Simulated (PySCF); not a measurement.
The multiplicity was assumed; other spin states weren't computed. def2 core potentials replace the inner electrons of Mo. The geometry has D3 symmetry (within 0.05 Å) and had no frequency check at the DFT level, so a distortion to lower symmetry isn't ruled out.

Excitations are Tamm–Dancoff values on a coarser integration grid.

Cartesian coordinates (Å):
```xyz
20

Mo    -0.0925    -0.0042     1.0999
Mo     0.0925     0.0042    -1.1000
N      1.6932    -0.6216     1.6328
H      2.5156    -0.7375     1.0303
H      1.9533    -0.7753     2.6146
N     -0.5026     1.8821     1.4578
H     -0.6237     2.2490     2.4096
H     -0.7279     2.6099     0.7705
N     -1.5646    -1.2775     1.3564
H     -1.9936    -1.8819     0.6468
H     -1.9445    -1.5016     2.2842
N      0.4887     1.8959    -1.4446
H      0.7085     2.6206    -0.7522
H      0.6069     2.2704    -2.3939
N     -1.6886    -0.6226    -1.6372
H     -2.5102    -0.7488    -1.0355
H     -1.9476    -0.7713    -2.6201
N      1.5740    -1.2563    -1.3652
H      1.9556    -1.4711    -2.2945
H      2.0074    -1.8624    -0.6599
```
Charge 0, multiplicity 1.

**Question.** Estimate the total energy, dipole moment, S1 excitation (TDA), HOMO and HOMO–LUMO gap that TPSSh-D3(BJ)/def2-SVPD // PBE-D3(BJ)/def2-SVP (PySCF) returns for this input.

**Answer.** 
```yaml
total_energy: -472.1078 Ha
dipole_moment: 0.000 e·Å
S1 excitation (TDA): 3.76 eV
HOMO: -5.60 eV
HOMO–LUMO gap: 4.58 eV
```
